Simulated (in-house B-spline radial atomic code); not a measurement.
Successive ionisation energies of einsteinium; each step leads to the configuration of the next row (after the last: [Kr] 4d6). Dirac energy differences include first-order Breit, QED and recoil terms. NIST's values go from ground level to ground level; the uncertainty of those that are theory runs from under 0.1 % in few-electron ions to several per cent in heavy many-electron ones. Computed with an all-electron radial atomic-structure program (B-spline basis): Dirac-Hartree-Fock, average of the configuration, finite nuclei.

| ion | configuration | ionisation energy (eV) | tabulated value (eV) | tabulated kind | computed minus tabulated (eV) | highest orbital | largest mean radius (bohr) |
| --- | --- | --- | --- | --- | --- | --- | --- |
| Es38+ | [Kr] 4d10 4f14 5s1 | 1526.4 | 1530 | tabulated theory | -4 | 5s1/2 | 0.53033 |
| Es39+ | [Kr] 4d10 4f14 | 1833.3 | 1690 | tabulated theory | 143 | 4f7/2 | 0.31447 |
| Es40+ | [Kr] 4d10 4f13 | 1907.0 | 1780 | tabulated theory | 127 | 4f7/2 | 0.31262 |
| Es41+ | [Kr] 4d10 4f12 | 1981.7 | 1870 | tabulated theory | 112 | 4f7/2 | 0.31078 |
| Es42+ | [Kr] 4d10 4f11 | 2057.5 | 1950 | tabulated theory | 107 | 4f7/2 | 0.30895 |
| Es43+ | [Kr] 4d10 4f10 | 2134.3 | 2040 | tabulated theory | 94 | 4f7/2 | 0.30713 |
| Es44+ | [Kr] 4d10 4f9 | 2212.2 | 2130 | tabulated theory | 82 | 4f7/2 | 0.30538 |
| Es45+ | [Kr] 4d10 4f8 | 2291.1 | 2220 | tabulated theory | 71 | 4f7/2 | 0.304 |
| Es46+ | [Kr] 4d10 4f7 | 2371.0 | 2300 | tabulated theory | 71 | 4f7/2 | 0.30262 |
| Es47+ | [Kr] 4d10 4f6 | ? | ? | tabulated theory | ? | ? | ? |
| Es48+ | [Kr] 4d10 4f5 | 2534.0 | 2490 | tabulated theory | 44 | 4f7/2 | 0.29986 |
| Es49+ | [Kr] 4d10 4f4 | ? | ? | tabulated theory | ? | ? | ? |
| Es50+ | [Kr] 4d10 4f3 | 2701.0 | 2680 | tabulated theory | 21 | 4f7/2 | 0.29711 |
| Es51+ | [Kr] 4d10 4f2 | 2786.0 | 2760 | tabulated theory | 26 | 4f7/2 | 0.29574 |
| Es52+ | [Kr] 4d10 4f1 | ? | ? | tabulated theory | ? | ? | ? |
| Es53+ | [Kr] 4d10 | 3326.0 | 3294 | tabulated theory | 32 | 4d5/2 | 0.29301 |
| Es54+ | [Kr] 4d9 | 3405.8 | 3370 | tabulated theory | 36 | 4d5/2 | 0.29185 |
| Es55+ | [Kr] 4d8 | 3486.3 | 3449 | tabulated theory | 37 | 4d5/2 | 0.2907 |
| Es56+ | [Kr] 4d7 | 3567.4 | 3535 | tabulated theory | 32 | 4d5/2 | 0.28956 |

Problem. Fill in the row of Es47+.

Solution. ionisation energy (eV): 2452.0; tabulated value (eV): 2410; computed minus tabulated (eV): 42; highest orbital: 4f7/2; largest mean radius (bohr): 0.30124.

Problem. Fill in the row of Es49+.

Solution. ionisation energy (eV): 2617.0; tabulated value (eV): 2580; computed minus tabulated (eV): 37; highest orbital: 4f7/2; largest mean radius (bohr): 0.29848.

Problem. Fill in the row of Es52+.

Solution. ionisation energy (eV): 2872.1; tabulated value (eV): 2850; computed minus tabulated (eV): 22; highest orbital: 4f7/2; largest mean radius (bohr): 0.29437.

Where a p, d or f electron is removed, the computed value is a mean over both j, so it misses the tabulated one by a part of the spin-orbit splitting; averaging over terms and missing correlation add to the gap, relatively most at low charge.

Run times: 20 timed runs behind this took 0.59 to 1.4 s of wall time each (median 0.94 s), on one thread (processor not recorded).
